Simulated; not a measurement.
Consider the redistribution: `N=[C](Cl)[AlH][F]` + `OB[SiH3]` → `O[BH][AlH][F]` + `N=C([SiH3])Cl`.

Gas-phase electronic energies from the program, PBE0-D4/def2-TZVP geometries. CCSD(T)/CBS is the MP2 limit (def2-TZVPP, def2-QZVPP) plus CCSD(T) − MP2 in def2-TZVPP, frozen cores. Functionals use def2-TZVPP. B3LYP here is the variant with VWN-RPA as its local correlation; programs differ in this. One conformer a species, not always the lowest.

(1) Is it downhill or uphill in electronic energy at CCSD(T)/CBS, and by how much? (Best estimate.)

(2) What do these levels give: r2SCANh-D4, r2SCAN0-D4, r2SCAN, PBE0, B3LYP, r2SCAN0, LC-ωPBE, HF/def2-SVP, MP2/def2-SVP, SCS-MP2/def2-QZVPP, HF/CBS(def2), MP2/CBS(def2)? (Estimate.)

Largest T1 diagnostic among the species: 0.014.

Results:

(1) Computed: Uphill: ΔE = +6.3 kcal/mol.

(2) The calculation gave: r2SCANh-D4 7.3, r2SCAN0-D4 7.1, r2SCAN 7.5, PBE0 6.6, B3LYP 6.7, r2SCAN0 7.2, LC-ωPBE 6.4, HF/def2-SVP 6.3, MP2/def2-SVP 7.4, SCS-MP2/def2-QZVPP 5.9, HF/CBS(def2) 5.8, MP2/CBS(def2) 6.2 kcal/mol.

At CCSD(T), def2-SVP lies +0.9 kcal/mol from the extrapolated value and def2-TZVPP +0.4 kcal/mol. Leaving LDA and LC-ωPBE aside and taking each functional with its dispersion term where it has one, the values, not all of them listed here, spread over 2.7 kcal/mol, from BHLYP-D4 to B97M-V.

Wall times of runs on species here (7 to 8 atoms): LC-wPBE/def2-TZVPP single point (4 runs), 1.9 to 6.5 s each; BHLYP-D4/def2-TZVPP single point (4 runs), 2.1 to 9.5 s each; MP2/def2-QZVPP single point (4 runs), 11 to 51 s each; PBE0-D4/def2-TZVP vibrational analysis (4 runs), 57 s to 4.1 min each. They ran on 2 threads of various Arm Neoverse and Intel Xeon processors. The hosts were shared, and the program was a development build.
